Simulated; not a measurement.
All-electron atom: Bh+ in [Rn] 5f14 6d4 7s2 (the NIST ground configuration). All-electron calculation, scalar-relativistic Kohn-Sham, PBE, spin-polarised, spherical densities, point nucleus; open shells are filled with parallel spins first (spin-orbit coupling, left out, can overturn this in heavy ions); hard spherical wall at 2 bohr. Program: a radial shooting solver on a logarithmic mesh with Libxc functionals.

Normalised radial functions P(r) = r R(r), r in bohr:

```
   r/bohr * 6p down, o 7s down (the largest magnitude, 1.21, reaches the edge; | marks zero, & curves that meet)
 0.001542                             *  o
 0.002008                             *   o
 0.002635                             |*  o
 0.003431                             |*  o
 0.004468                             |*  o
 0.005818                             | *o
 0.007575                             | &
 0.009943                             |o *
  0.01295                            o|   *
  0.01686                          o  |    *
  0.02195                        o    |    *
  0.02859                       o     |    *
  0.03722                         o   |  *
  0.04886                             &
  0.06362                         *   |    o
  0.08284                      *      |       o
   0.1079                       *     |    o
   0.1405                         o   |*
   0.1829                  o          |       *
   0.2401                       o     |        *
   0.3126                            *|       o
    0.407                 *           |              o
     0.53                 *           |  o
   0.6901            o                | *
   0.8987           o                 |                  *
     1.18                             |      o                  *
    1.536                             |                  *       o
        2                             &
```

6p down: eigenvalue 6.146 eV, 4 radial nodes at r = 0.0484, 0.137, 0.309, 0.673 bohr, <r> = 1.16 bohr, 90 % of the charge inside 1.56 bohr. 7s down: eigenvalue 125.84 eV, 6 radial nodes at r = 0.0112, 0.0485, 0.126, 0.271, 0.548, 1.11 bohr, <r> = 1.26 bohr, 90 % of the charge inside 1.72 bohr.

The run behind this took 0.37 s on one thread (processor not recorded).
